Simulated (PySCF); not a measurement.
MP2, SCS-MP2 and SOS-MP2 from spin components

System: C4H5, charge +1, singlet, geometry from GFN2-xTB (a state made from the parent by changing its charge). Level: MP2/STO-3G (PySCF). Sums are taken with unrounded values, so a last digit can differ.

Input for PySCF:
```python
from pyscf import gto, scf, mp

mol = gto.M(
    atom='''
C    -1.728995    0.636489   -0.054494
C    -0.576655    0.187998    0.185136
C     0.669524   -0.300407    0.472681
C     1.591701   -0.520324   -0.499252
H    -2.595569    0.016892   -0.270787
H    -1.984917    1.692840   -0.070609
H     0.893417   -0.506518    1.515307
H     1.381736   -0.319412   -1.540836
H     2.571881   -0.906340   -0.257496
''',
    basis='sto-3g',
    charge=1,
    spin=0,
    verbose=4,
)

mf = scf.RHF(mol)
mf.kernel()

pt = mp.MP2(mf)
pt.kernel()
print('E(MP2) = %.10f' % pt.e_tot)
```

It gave an SCF energy of -152.175310 Eh, a same-spin correlation energy of -0.040124 Eh and an opposite-spin one of -0.187990 Eh.

Question: Work out the MP2, SCS-MP2 (6/5 and 1/3) and SOS-MP2 (1.3 and 0) correlation and total energies.

Answer: MP2: -0.187990 + (-0.040124) = -0.228114 Eh, total -152.403424 Eh, as the program printed. SCS-MP2: 1.2 × (-0.187990) + (-0.040124)/3 = -0.238963 Eh, total -152.414273 Eh. SOS-MP2: 1.3 × (-0.187990) = -0.244387 Eh, total -152.419697 Eh. Opposite spins carry 82 % of the MP2 correlation; same-spin pairs are already kept apart by exchange.
